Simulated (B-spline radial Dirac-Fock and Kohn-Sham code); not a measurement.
# Rn⁺: non-radiative channels of the 4d5/2 vacancy

System: the Rn⁺ ion, configuration [Xe] 4f14 5d10 6s2 6p5.

Input file task.json (cfg lists n, l and occupation; rrms is the nuclear radius in fm):

```json
{"items": [{
  "Z": 86,
  "q": 1,
  "cfg": [[1, 0, 2], [2, 0, 2], [2, 1, 6], [3, 0, 2], [3, 1, 6], [3, 2, 10], [4, 0, 2], [4, 1, 6], [4, 2, 10], [4, 3, 14], [5, 0, 2], [5, 1, 6], [5, 2, 10], [6, 0, 2], [6, 1, 5]],
  "A": 222,
  "rrms": 5.6915,
  "do": ["binding", "quiet", "decay"],
  "holes": ["K", "L1", "L2", "L3", "M1", "M2", "M3", "M4", "M5", "N1", "N2", "N3", "N4", "N5", "N6", "N7"]
}]}
```

Launch: `python xray_run.py task.json out`

Method: one-electron (LDA, Dirac) transition rates at Dirac-Fock energies. Computed with an atomic code on a B-spline grid. Kinetic energies are configuration averages from the vacuum level; the two-hole energies are estimated from single-hole states.

```csv
transition,kinetic energy (eV),width (meV),share (%)
N5-N6N7,31.64,200,3.2
N5-N7N7,39.37,314,5.1
N5-N6O1,50.27,79.6,1.3
N5-N7O1,57.09,704,11.3
N5-N7O2,111.9,733,11.8
N5-N6O3,–,100,1.6
N5-N7O3,–,715,11.5
N5-N6O5,226.6,627,10.1
N5-N7O4,228.5,625,10.1
N5-N7O5,233.5,1160,18.6
N5-O1O5,242.0,86.0,1.4
N5-N7P1,263.1,115,1.9
N5-N7P2,278.6,78.3,1.3
N5-O3O5,–,85.9,1.4
N5-O4O5,409.9,77.4,1.2
N5-O5O5,414.6,86.3,1.4
```

A dash stands for an energy that rests on an unreliable hole state.

Coster-Kronig rates are the weakest part of this model and often come out 1.5 to 2.5 times too large. The listed channels hold 93 % of the non-radiative rate. Summed by principal shells, of 6.21 eV in all: NNO 77.8 %, NNN 8.6 %, NOO 8.3 %, NNP 4.7 %, NOP 0.6 %.
